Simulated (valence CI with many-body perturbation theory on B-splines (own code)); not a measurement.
# Cf17+: E2, M1 decay

Method: relativistic CI+MBPT: three valence electrons over a frozen Dirac-Fock core [Xe] 4f14 5d10, a basis of 7 s, 7 p, 7 d, 7 f, 4 g, 2 h functions for each j, with the one-electron correlation potential Σ1, the two-electron term Σ2, the three-electron term Σ3, Breit, model QED; selected CI, second order for the rest, scaled by the run's own slope (own B-spline code, finite nucleus).

No measured levels were compared; by estimate terms of the open shell hold to a few per cent of their energy, and close levels can change places; configurations with another count of f electrons can be misplaced by thousands of cm⁻¹.

Lines 1 to 32 of 32 in falling wavelength, among levels below 99.928 eV, chosen from the decays that carry over 1 % of a level's rate. Wavelengths and rates use the calculated energies, so an error of 5000 cm⁻¹ moves a line at 965.1 nm by 48 % and its rate by three times that or more. Electric multipoles are in the length gauge, E1 and E2 with the static RPA response of the core. S is in atomic units (e²a₀⁴ for E2 and M2, e²a₀⁶ for E3), for M1 in squared Bohr magnetons. Weak lines are less certain than strong ones. Lines between different terms over intervals too small for the method are left out, as are lines whose strength nearly cancels. Where a level lies close to another of its J and parity, the split of strength between their lines is uncertain.

Levels are named by their leading jj configuration (3d3/2^4 stands for four electrons in 3d with j = 3/2), which in mixed levels can hold well under half, so a name can repeat and another be missing. Letters in brackets count levels of one name in rising energy.

```tsv
λ vac (nm)	Upper	Lower	Type	A (s⁻¹)	S (a.u.)
965.1	(5f5/2 5f7/2 6s) J=13/2	(5f5/2 5f7/2 6s) J=11/2 [b]	M1	4.01e+00	1.87e+00
796.4	(5f7/2^2 6s) J=13/2	(5f5/2 5f7/2 6s) J=11/2 [a]	M1	5.35e+01	1.40e+01
732.9	(5f5/2 5f7/2 6s) J=11/2 [b]	(5f7/2^2 6s) J=13/2	M1	6.71e+00	1.17e+00
715.5	(5f7/2^2 6s) J=11/2	(5f5/2 5f7/2 6s) J=11/2 [b]	M1	1.85e+01	3.02e+00
685.2	(5f5/2 5f7/2 6s) J=11/2 [b]	(5f5/2 5f7/2 6s) J=9/2 [b]	M1	1.98e+01	2.83e+00
668.4	(5f5/2 5f7/2 6s) J=11/2 [a]	(5f5/2^2 6s) J=9/2	M1	1.16e+02	1.54e+01
556.3	(5f5/2 5f7/2^2) J=17/2	(5f5/2^2 5f7/2) J=15/2 [b]	M1	3.97e+01	4.56e+00
475.7	(5f7/2 6s^2) J=7/2	(5f5/2 6s^2) J=5/2	M1	1.08e+02	3.44e+00
459.7	(6s^2 6p1/2) J=1/2	(5f5/2 6s^2) J=5/2	E2	2.19e-01	8.04e-01
429.9	(5f5/2 5f7/2 6s) J=11/2 [b]	(5f5/2 5f7/2 6s) J=9/2 [a]	M1	1.50e+01	5.29e-01
416.6	(5f5/2 5f7/2 6s) J=13/2	(5f7/2^2 6s) J=13/2	M1	3.96e+01	1.48e+00
350.0	(5f7/2^2 6s) J=11/2	(5f5/2 5f7/2 6s) J=9/2 [b]	M1	1.15e+02	2.20e+00
292.7	(5f5/2 5f7/2^2) J=17/2	(5f5/2^2 5f7/2) J=15/2 [a]	M1	4.76e+01	7.97e-01
273.5	(5f5/2 5f7/2 6s) J=13/2	(5f5/2 5f7/2 6s) J=11/2 [a]	M1	1.11e+02	1.18e+00
268.6	(5f7/2^2 6s) J=11/2	(5f5/2 5f7/2 6s) J=9/2 [a]	M1	7.15e+01	6.16e-01
248.9	(5f7/2^2 6s) J=11/2	(5f5/2 5f7/2 6s) J=11/2 [a]	M1	1.71e+01	1.17e-01
242.9	(5f5/2 5f7/2 6s) J=11/2 [b]	(5f5/2^2 6s) J=9/2	M1	2.40e+00	1.53e-02
181.4	(5f7/2^2 6s) J=11/2	(5f5/2^2 6s) J=9/2	M1	1.88e+01	5.00e-02
51.81	(5f7/2 6s 6p3/2) J=11/2	(5f7/2 6s 6p1/2) J=7/2 [b]	E2	1.48e+03	5.91e-01
50.19	(5f7/2 6s 6p3/2) J=11/2	(5f7/2 6s 6p1/2) J=9/2	M1	6.49e+04	3.65e+00
50.19	(5f7/2 6s 6p3/2) J=11/2	(5f7/2 6s 6p1/2) J=9/2	E2	4.91e+03	1.68e+00
47.68	(5f7/2 6s 6p3/2) J=11/2	(5f7/2^2 6s) J=9/2	M1	1.08e+04	5.21e-01
47.68	(5f7/2 6s 6p3/2) J=11/2	(5f7/2^2 6s) J=9/2	E2	2.27e+03	5.99e-01
47.16	(5f5/2 6s 6p3/2) J=9/2	(5f5/2 6s 6p1/2) J=7/2	M1	5.43e+04	2.11e+00
46.33	(5f7/2 6s 6p3/2) J=11/2	(5f7/2 6s 6p1/2) J=7/2 [a]	E2	1.46e+04	3.34e+00
44.92	(6s^2 6p3/2) J=3/2	(6s^2 6p1/2) J=1/2	M1	9.22e+04	1.24e+00
44.92	(6s^2 6p3/2) J=3/2	(6s^2 6p1/2) J=1/2	E2	2.71e+04	1.77e+00
44.77	(6s^2 6p3/2) J=3/2	(5f7/2 6s^2) J=7/2	E2	2.14e+04	1.37e+00
44.55	(5f7/2 6s 6p3/2) J=11/2	(5f7/2^2 6s) J=13/2	E2	1.13e+04	2.12e+00
42.72	(5f7/2 6s 6p3/2) J=11/2	(5f5/2 5f7/2 6s) J=9/2 [a]	M1	5.26e+03	1.83e-01
42.19	(5f7/2 6s 6p3/2) J=11/2	(5f5/2 5f7/2 6s) J=11/2 [a]	E2	2.13e+03	3.06e-01
40.92	(6s^2 6p3/2) J=3/2	(5f5/2 6s^2) J=5/2	E2	5.20e+03	2.13e-01
```

Cost: the run behind this took 95 s (wall time) on one thread of Intel Xeon at 2.3 GHz. The host was shared with other jobs.
